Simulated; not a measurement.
Nudged elastic band run: B9IN9

input.yaml

```yaml
crystal:
  lattice:
    - [7.53, 0.0, 0.0]
    - [-3.765, 6.521171, 0.0]
    - [0.0, 0.0, 11.0]
  atoms:
    - { symbol: B, position: [0.00964474, 0.00738416, 0.08593079] }
    - { symbol: "N", position: [0.23196416, 0.11863145, 0.08554424] }
    - { symbol: B, position: [0.0096463, 0.34060953, 0.08588169] }
    - { symbol: "N", position: [0.23194987, 0.45167134, 0.08550634] }
    - { symbol: B, position: [0.00731364, 0.67283262, 0.08869129] }
    - { symbol: "N", position: [0.2318613, 0.78508466, 0.09194788], spin: 0.11 }
    - { symbol: B, position: [0.34416678, 0.00965936, 0.08874747] }
    - { symbol: "N", position: [0.56535692, 0.11862562, 0.085523] }
    - { symbol: B, position: [0.34316813, 0.34075903, 0.08549923] }
    - { symbol: "N", position: [0.56522642, 0.45178971, 0.08551573] }
    - { symbol: B, position: [0.34417799, 0.67283641, 0.0887393] }
    - { symbol: "N", position: [0.56533777, 0.78507289, 0.0854736] }
    - { symbol: B, position: [0.67641668, 0.00736503, 0.08602853] }
    - { symbol: "N", position: [0.89855809, 0.11846252, 0.08551663] }
    - { symbol: B, position: [0.67624121, 0.34076703, 0.08553998] }
    - { symbol: "N", position: [0.89838082, 0.45166047, 0.08554574] }
    - { symbol: B, position: [0.67623932, 0.67384337, 0.08546297] }
    - { symbol: "N", position: [0.89837866, 0.78506005, 0.08548841] }
    - { symbol: I, position: [0.23179991, 0.78357034, 0.35523548], spin: 0.48 }
magnetization:
  spin_polarized: true
basis:
  ecutwfc: 420.0
kpoints:
  mp_grid: { grid: [2, 2, 1] }
hamiltonian:
  xc: pbesol
scf:
  occupations: { method: gaussian, width: 0.05 }
  lower_state_search: "off"
neb:
  images: 5
  f_tol: 0.05
  initial_path: idpp
  max_iterations: 30
  optimiser: fire
  final_atoms:
    - { symbol: B, position: [0.00975001, 0.00736503, 0.08602853] }
    - { symbol: "N", position: [0.23189142, 0.11846252, 0.08551663] }
    - { symbol: B, position: [0.00957454, 0.34076703, 0.08553998] }
    - { symbol: "N", position: [0.23171415, 0.45166047, 0.08554574] }
    - { symbol: B, position: [0.00957265, 0.67384337, 0.08546297] }
    - { symbol: "N", position: [0.23171199, 0.78506005, 0.08548841] }
    - { symbol: B, position: [0.34297807, 0.00738416, 0.08593079] }
    - { symbol: "N", position: [0.56529749, 0.11863145, 0.08554424] }
    - { symbol: B, position: [0.34297963, 0.34060953, 0.08588169] }
    - { symbol: "N", position: [0.5652832, 0.45167134, 0.08550634] }
    - { symbol: B, position: [0.34064697, 0.67283262, 0.08869129] }
    - { symbol: "N", position: [0.56519463, 0.78508466, 0.09194788] }
    - { symbol: B, position: [0.67750011, 0.00965936, 0.08874747] }
    - { symbol: "N", position: [0.89869025, 0.11862562, 0.085523] }
    - { symbol: B, position: [0.67650146, 0.34075903, 0.08549923] }
    - { symbol: "N", position: [0.89855975, 0.45178971, 0.08551573] }
    - { symbol: B, position: [0.67751132, 0.67283641, 0.0887393] }
    - { symbol: "N", position: [0.8986711, 0.78507289, 0.0854736] }
    - { symbol: I, position: [0.56513324, 0.78357034, 0.35523548] }
  order_check: true
```

Launched with:

```bash
$ dft run input.yaml --threads 2 --pin off --max-ram 5120MiB --backend cpu --events-out ev --progress --plain --runs-dir out
```

Output, in part (warnings, iteration lines):

```
NEB end point (image 0): max|allowed force component| = 1.605e-2 eV/Å (the criterion of neb.relax_end_points is 1.000e-2)
NEB end point (image 6): max|allowed force component| = 1.605e-2 eV/Å (the criterion of neb.relax_end_points is 1.000e-2)
NEB iter   1: max|band force component| = 5.543e-1 eV/Å  barrier→ = 0.1451 eV  barrier← = 0.1451 eV  Δτ_max = 0.0081 Å  (128 SCF iters)
NEB iter   2: max|band force component| = 2.327e-1 eV/Å  barrier→ = 0.1352 eV  barrier← = 0.1352 eV  CI = image 3  Δτ_max = 0.0008 Å  (49 SCF iters)
NEB iter   3: max|band force component| = 2.185e-1 eV/Å  barrier→ = 0.1346 eV  barrier← = 0.1346 eV  CI = image 3  Δτ_max = 0.0016 Å  (32 SCF iters)
NEB iter   4: max|band force component| = 1.911e-1 eV/Å  barrier→ = 0.1337 eV  barrier← = 0.1337 eV  CI = image 3  Δτ_max = 0.0023 Å  (37 SCF iters)
NEB iter   5: max|band force component| = 1.525e-1 eV/Å  barrier→ = 0.1331 eV  barrier← = 0.1331 eV  CI = image 3  Δτ_max = 0.0029 Å  (39 SCF iters)
NEB iter   6: max|band force component| = 1.430e-1 eV/Å  barrier→ = 0.1326 eV  barrier← = 0.1326 eV  CI = image 3  Δτ_max = 0.0031 Å  (40 SCF iters)
NEB iter   7: max|band force component| = 1.340e-1 eV/Å  barrier→ = 0.1322 eV  barrier← = 0.1322 eV  CI = image 3  Δτ_max = 0.0033 Å  (40 SCF iters)
NEB iter   8: max|band force component| = 1.238e-1 eV/Å  barrier→ = 0.1320 eV  barrier← = 0.1320 eV  CI = image 3  Δτ_max = 0.0042 Å  (41 SCF iters)
[... lines left out ...]
```

It converged. By the program's own check the climbing image is of a kind that is not told: the force calls were inconclusive, a negative curvature could not be distinguished from the path's own, the only one lies far off the path, or fixed occupations may fill a level only in part (lowest curvatures found: -1.11 and 0.12 eV/Å²). Limits of this set-up: coarse k mesh, slab without dipole correction.

Final band:

```csv
image,path coordinate (Å),energy (eV)
0,0.00,0.000
1,0.42,0.022
2,0.84,0.079
3,1.26,0.132
4,1.69,0.078
5,2.11,0.021
6,2.53,0.000
```

The run took 29 min on 2 threads of Intel(R) Xeon(R) 6975P-C (Granite Rapids) (shared host), peak memory 2.3 GiB.
